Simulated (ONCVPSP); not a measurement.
# LDA (Perdew-Wang 92) ONCV dataset for Zn (Z = 30), fully relativistic all-electron reference.

```json
{
 "Element": "zinc (Zn)",
 "Generator": "ONCVPSP 4.0.1",
 "Type": "optimised norm-conserving Vanderbilt (ONCV)",
 "Functional": "LDA (Perdew-Wang 92)",
 "Relativity": "fully relativistic",
 "Frozen core": "[Ne] 3s2",
 "Valence charge": "18",
 "Reference configuration": "3p6 3d10 4s2",
 "Partial waves": "4s: rc 2.20 bohr, ncon 4, nbas 8, qcut 2.4 1/bohr, 3 projectors, debl 3.6 Ha; 3p: rc 0.95 bohr, ncon 5, nbas 8, qcut 14.1 1/bohr, 3 projectors, debl 0.5 Ha; 3d: rc 0.95 bohr, ncon 4, nbas 9, qcut 13.3 1/bohr, local",
 "Local potential": "the d channel",
 "Core correction": "Teter function, fcfact 2, rcfact 1.8"
}
```

Open shells are filled in proportion to 2j + 1.

In the p channel the program set the typed energies aside and used -3.022, 0.250, 0.750 Ha (j = l + 1/2; the other j can differ).

All-electron outer shells of the reference configuration (LDA (PZ), scalar-relativistic, ld1.x):

| shell | level (eV) | outermost node (bohr) | outermost maximum (bohr) |
| --- | --- | --- | --- |
| 3s | -128.62 | 0.28 | 0.59 |
| 3p | -83.26 | 0.25 | 0.59 |
| 3d | -10.42 | – | 0.56 |
| 4s | -6.23 | 0.85 | 2.09 |

Q: Estimate the cutoffs (Ha) at which the residual kinetic energy of the hardest occupied pseudo-wave falls to 1 and 0.1 mHa per electron.

A: 86 Ha and 301 Ha.

Q: What does a ghost test show?

A: Ghosts flagged at negative energy: s at -104.2 eV; no localised positive-energy state flagged. A true bound ghost makes a file unfit for plane-wave use.

Q: Which valence shell sets the plane-wave cutoff?

A: 3d: 86 Ha for 1 mHa per electron, against 48 Ha for 3p.

Q: Tests: 3p6 3d10 4s1; 3p6 3d10 4s0; 3p6 3d9 4s0; 3p6 3d8 4s0. Which has the largest error in its energy relative to the reference configuration, and how large is it?

A: 3p6 3d8 4s0, with -356 meV (all-electron minus pseudo) on +132.00 eV.

Time and hardware: the ONCVPSP run behind this took 7.2 s on one thread (processor not recorded).
